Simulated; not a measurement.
Reaction (redistribution): `C#C[Si](C)(C)Cl` + `F[SiH2]OP` → `C[Si](C)(P)Cl` + `C#CO[SiH2]F`

Gas-phase electronic energies from the program, PBE0-D4/def2-TZVP geometries. CCSD(T)/CBS adds triple-zeta CCSD(T) − MP2 to the extrapolated MP2 energy (def2 sets, frozen cores). Functionals use def2-TZVPP. Each species was taken in one conformer, which may not be the lowest.

| level | ΔE (kcal/mol) |
| --- | --- |
| PBE0-D4 | 20.4 |
| ωB97M-V | 25.8 |
| CCSD/def2-TZVPP | 27.2 |
| MP2/CBS(def2) | 27.8 |

Task: What does CCSD(T)/CBS give? (Best estimate.)

Result: the program gave: +26.9 kcal/mol. The listed levels differ from it by -6.5, -1.1, 0.3, 0.9 kcal/mol.

Largest T1 diagnostic among the species: 0.013.

From PBE to PBE0 (25 % exact exchange), in def2-TZVPP and without D4, ΔE moves by +1.3 kcal/mol. In def2-TZVPP, CCSD(T) changes the Hartree–Fock value by −3.7 kcal/mol (the triples alone add −0.7 kcal/mol) and MP2 changes it by −2.9 kcal/mol.

CCSD(T)/CBS has its own doubt, a few kJ/mol and more with outer-core shells, so smaller differences from it don't rank the levels.

Wall-clock times of runs on species here: PBE0-D4/def2-TZVP vibrational analysis (3 runs), 1.8 to 4.3 min each. They ran on 2 to 4 threads of various Arm Neoverse and Intel Xeon processors. Shared hosts; development build.
